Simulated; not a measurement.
# Abstraction of Cl: InHCl2 + C2H2ClSi → InHCl + C2H2Cl2Si

Species: InHCl2 `[Cl][InH][Cl]`, singlet; C2H2ClSi `C#C[SiH]Cl`, doublet; InHCl `[Cl][InH]`, doublet; C2H2Cl2Si `C#C[SiH](Cl)Cl`, singlet. A radical takes Cl: the energy is the difference in strength between the In–Cl bond broken and the Si–Cl bond made.

Shapes, held fixed at every level: PBE0-D4/def2-TZVP. Programs: an electronic-structure code. The zero-point and thermal change to 298 K, harmonic and unscaled (PBE0-D4/def2-TZVP), is +0.4 kJ/mol.

```json
{"level": "HF/def2-SVP", "kind": "Hartree–Fock", "ΔH(298 K) (kJ/mol)": "-60.0", "less CCSD(T)/def2-TZVPP": "+15.0", "core time (sum over the molecules)": "–"}
{"level": "SPW92/def2-TZVPP", "kind": "LDA", "ΔH(298 K) (kJ/mol)": "-76.2", "less CCSD(T)/def2-TZVPP": "-1.2", "core time (sum over the molecules)": "13 s"}
{"level": "PBE-D4/def2-TZVPP", "kind": "GGA", "ΔH(298 K) (kJ/mol)": "-73.1", "less CCSD(T)/def2-TZVPP": "+1.9", "core time (sum over the molecules)": "30 s"}
{"level": "wB97M-V/def2-TZVPP", "kind": "range-separated hybrid", "ΔH(298 K) (kJ/mol)": "-81.4", "less CCSD(T)/def2-TZVPP": "-6.4", "core time (sum over the molecules)": "2.2 min"}
{"level": "CCSD(T)/def2-SVP", "kind": "coupled cluster or CI", "ΔH(298 K) (kJ/mol)": "-66.4", "less CCSD(T)/def2-TZVPP": "+8.6", "core time (sum over the molecules)": "36 s"}
{"level": "CCSD/def2-TZVPP", "kind": "coupled cluster or CI", "ΔH(298 K) (kJ/mol)": "-74.8", "less CCSD(T)/def2-TZVPP": "+0.2", "core time (sum over the molecules)": "–"}
{"level": "CCSD(T)/def2-TZVPP", "kind": "coupled cluster or CI", "ΔH(298 K) (kJ/mol)": "-75.0", "less CCSD(T)/def2-TZVPP": "0.0", "core time (sum over the molecules)": "14 min"}
```

The highest level, CCSD(T)/def2-TZVPP, gives ΔH(298 K) = -75.0 kJ/mol; the levels span -81.4 to -60.0. The column of differences is taken from that level and isn't an error. No measured value is set beside it here. Spin contamination: C2H2ClSi (⟨S²⟩ up to 0.83). Open shells run unrestricted unless RO is named. For atoms past krypton def2 sets carry core potentials with scalar relativity. Correlated rows may include outer-core shells of In, which these sets cover unevenly. Core time is wall time times threads, on shared x86 and Arm servers, and rough.

Time and hardware: 24 timed runs behind this (inputs of 3 to 7 atoms) took 0.65 s to 4.8 min of wall time each (median 6.3 s), on 2 threads (processor not recorded). For example: PBE-D4/def2-TZVPP single point (4 runs), 1.4 to 6 s each; CCSD(T)/def2-SVP single point (4 runs), 0.85 to 9.5 s each; wB97M-V/def2-TZVPP single point (4 runs), 6 to 28 s each; CCSD(T)/def2-TZVPP single point (4 runs), 8.5 s to 3.6 min each; PBE0-D4/def2-TZVP vibrational analysis (4 runs), 14 s to 4.8 min each. The times give a sense of scale, and aren't a controlled comparison. The program was a development build.
